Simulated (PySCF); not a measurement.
Isomers of CH10N2OSi2, one GFN2-xTB conformer each. Single-point energies are computed at PBE0/pcSseg-1 (PySCF, gas phase, no added dispersion term), electronic only.

**Question.** Rank them by PBE0/pcSseg-1 energy, lowest first (kJ/mol).
A. `[CH3:1][NH:2][Si@@H:3]([NH2:4])[O:5][SiH3:6]` with C1–N2–Si3–N4 58°, N2–Si3–N4–H 176° and 38°, N2–Si3–O5–Si6 -106°
B. `[CH3:1][O:2][SiH2:3][SiH:4]([NH2:5])[NH2:6]` with C1–O2–Si3–Si4 54°, O2–Si3–Si4–N5 133°, Si3–Si4–N5–H -69° and 66°, Si3–Si4–N6–H -38° and -175°

**Answer.** A (0.0), B (160.7).

As drawn, the higher has an Si–Si bond, which the lower lacks. GFN2-xTB itself gives, in the same order: 0.0, 212.4. Both levels put the same isomer lowest.

**Question.** Which frontier levels, dipoles and rotational constants go with these structures?

**Answer.** 
| SMILES | HOMO (eV, PBE0/pcSseg-1) | LUMO (eV) | dipole (D) | A, B, C (MHz) |
| --- | --- | --- | --- | --- |
| CN[Si@@H](N)O[SiH3] | -6.72 | 0.59 | 0.90 | 4420, 1170, 1012 |
| CO[SiH2][SiH](N)N | -6.74 | -0.33 | 1.73 | 3693, 1227, 1088 |

Cost: of two timed runs behind this (PBE0/pcSseg-1 NMR shielding; inputs of 16 atoms), the shorter needed 16 s of wall time and the longer 21 s, on one thread of Arm Neoverse V2. The hosts were shared with other jobs, which can slow a run.
